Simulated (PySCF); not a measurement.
Inner-shell spinors of the heavy atoms in `[O]=[Mo](=[O])([Br])[Br]`, Br$_{2}$MoO$_{2}$

Bonds: Mo1-O2 1.661 Å, Mo1-O3 1.661 Å, Mo1-Br4 2.402 Å, Mo1-Br5 2.395 Å.

Calculated values (PySCF 2.14 with density-fitted X2C routines): core levels, PBE0/pcJ-1 (dyall-v2z on Br, dyall-v2z on Mo), gas phase, finite nuclei, structure from PBE0-D3(BJ)/def2-SVP.

Spinor energies are not binding energies: they lack relaxation and carry the functional's self-interaction error, while the splittings of deep shells compare well with spectra.

(1) List the spinor energies −ε of Mo1 between 25 eV and 9 keV with their spin–orbit splittings (2c X2C, spin–orbit coupling included (SNSO)).

(2) List the spinor energies −ε of Br4 between 25 eV and 9 keV with their spin–orbit splittings (two-component X2C with spin–orbit coupling (screened-nuclear two-electron part)).

(3) What binding energies does ΔSCF with one localised hole give?

## Answers

(1) 
```json
{"shell": "2s", "−ε (eV)": "2831.5", "splitting (eV)": ""}
{"shell": "2p1/2", "−ε (eV)": "2602.7", "splitting (eV)": "106.32"}
{"shell": "2p3/2", "−ε (eV)": "2496.4", "splitting (eV)": ""}
{"shell": "3s", "−ε (eV)": "495.0", "splitting (eV)": ""}
{"shell": "3p1/2", "−ε (eV)": "407.7", "splitting (eV)": "17.76"}
{"shell": "3p3/2", "−ε (eV)": "389.9", "splitting (eV)": ""}
{"shell": "3d3/2", "−ε (eV)": "235.79", "splitting (eV)": "3.30"}
{"shell": "3d5/2", "−ε (eV)": "232.49", "splitting (eV)": ""}
{"shell": "4s", "−ε (eV)": "73.68", "splitting (eV)": ""}
{"shell": "4p1/2", "−ε (eV)": "48.26", "splitting (eV)": "2.55"}
{"shell": "4p3/2", "−ε (eV)": "45.71", "splitting (eV)": ""}
```

(2) 
```
shell  −ε (eV)  splitting (eV)
   2s   1754.9                
2p1/2   1578.5           47.35
2p3/2   1531.2                
   3s   247.94                
3p1/2   186.23            6.94
3p3/2   179.29                
3d3/2    72.30            1.08
3d5/2    71.22
```

(3) 
```tsv
atom	line	binding energy (eV)	−ε less binding energy (eV)	partner line (eV)
Mo1	3d5/2	238.84	-6.35	3d3/2 242.14
```

−ε falls short of the binding energy where the functional's self-interaction lifts the orbital by more than relaxation lowers the ion. The partner line adds the orbital splitting. Absolute values are off by a few eV, shifts between compounds are better.

Cost: the PySCF run behind this (5 atoms in its input) took 6.9 min of wall time on one thread of Arm Neoverse V2, with a peak memory of 1.6 GiB. The host was shared with other jobs, which can slow a run.
